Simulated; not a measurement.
Cost and result for the atomization energy of `CB1CN1` (10 atoms, 10 bonds).

```xyz
10

C     0.736    0.925   -1.079
B    -0.022    0.081   -0.025
C    -0.243   -1.204    0.840
N    -1.059    0.016    0.832
H     1.776    1.069   -0.771
H     0.773    0.391   -2.033
H     0.287    1.906   -1.248
H    -0.703   -2.102    0.425
H     0.339   -1.397    1.742
H    -1.884    0.314    1.318
```

The species carries charge 0 and has multiplicity 1. All single points use the PBE0-D4/def2-TZVP geometry. Program: an electronic-structure code. All runs use 2 threads of an Arm Neoverse V1 on a shared host. Times are those of one run each, without the atoms' runs, and a repeat can differ threefold. Electronic energies, without spin–orbit coupling; frozen cores. CCSD(T)/CBS adds CCSD(T) − MP2 in def2-TZVPP to the MP2 limit, and its time is that of the two runs behind it. T1 = 0.012. B3LYP takes the VWN-RPA correlation (the form of Gaussian; ORCA's B3LYP/G). HSE06 is the plane-wave form, built on full-range PBE exchange.

CCSD(T)/CBS is a level of theory with its own doubt, some kJ/mol a heavy atom from the limit and from the frozen cores, so smaller differences don't rank the functionals.

```csv
level,functions,wall time,atomization (kJ/mol),difference from CCSD(T)/CBS,per bond
HSE06-D4/def2-TZVPP,208,3.1 s,3942.9,62.7,6.3
CAM-B3LYP-D4/def2-TZVPP,208,3.2 s,3933.9,53.7,5.4
CCSD(T)/def2-SVP,86,3.4 s,3714.7,-165.5,-16.6
B3LYP-D4/def2-TZVPP (with forces),208,4.1 s,3918.8,38.6,3.9
r2SCANh-D4/def2-TZVPP,208,4.3 s,3894.1,13.9,1.4
r2SCAN-D4/def2-TZVPP (with forces),208,5 s,3914.5,34.3,3.4
B2PLYP/def2-TZVPP,208,5.5 s,3872.9,-7.3,-0.7
ωB97X-V/def2-TZVPP,208,8.5 s,3911.5,31.3,3.1
B97M-V/def2-TZVPP,208,11 s,3919.0,38.8,3.9
ωB97M-V/def2-TZVPP (with forces),208,12 s,3922.8,42.6,4.3
MP2/def2-QZVPP,408,26 s,3903.8,23.6,2.4
CCSD(T)/def2-TZVPP,208,83 s,3784.6,-95.6,-9.6
CCSD(T)/CBS(def2),–,110 s,3880.2,0.0,0.0
```

The D4 term adds +21.8 kJ/mol with B3LYP and +11.4 kJ/mol with PBE0; it sums over pairs of atoms, weighted by their polarisabilities, and B3LYP, whose exchange is more repulsive, gets the larger term. From PBE to PBE0 (25 % exact exchange), in def2-TZVPP and without D4, the atomization energy moves by −65.6 kJ/mol: exact exchange takes away binding that semilocal exchange gives to molecules. In def2-TZVPP, CCSD(T) changes the Hartree–Fock value by +931.6 kJ/mol (the triples alone add +54.8 kJ/mol) and MP2 changes it by +994.3 kJ/mol; breaking electron pairs costs correlation energy, which Hartree–Fock lacks.
